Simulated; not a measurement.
One composition, many first guesses: SbH3. Multiplicity 1 throughout.

The numbers are results of frozen-core CCSD(T)/def2-TZVP with def2 ECPs, restricted, not measurements.

```csv
,start,first stationary point,final structure,point group,ΔE (kcal/mol)
A,trigonal planar,first-order saddle (D3h; trigonal planar; against the end: H–Sb 1.64 against 1.70 Å; sorted bond angles differing by up to 28°),"same bonds, pyramidal, angles summing to 275°",C3v,0.0
B,T-shaped,first-order saddle (D3h; trigonal planar; against the end: H–Sb 1.64 against 1.70 Å; sorted bond angles differing by up to 28°),"same bonds, pyramidal, angles summing to 275°",C3v,0.0
C,"pyramidal, angles summing to 284°",minimum,"same bonds, pyramidal, angles summing to 275°",C3v,0.0
```

A symmetric start tends to keep its symmetry and may stop on a saddle point; such points were followed down their imaginary modes. ΔE is the electronic energy of the final structure above the lowest one found. Bonds are judged by distance (1.2 times the sum of covalent radii, 1.32 for bridging hydrogen, 1.5 where pieces are held stiffly; atoms across a flat four-ring of two O, N, S or halogen bridges, and doubly bridged s-block atoms, are not joined). An optimiser finds the nearest stationary point, so a lower structure may exist.
Frozen orbitals beyond the core potentials: 4.
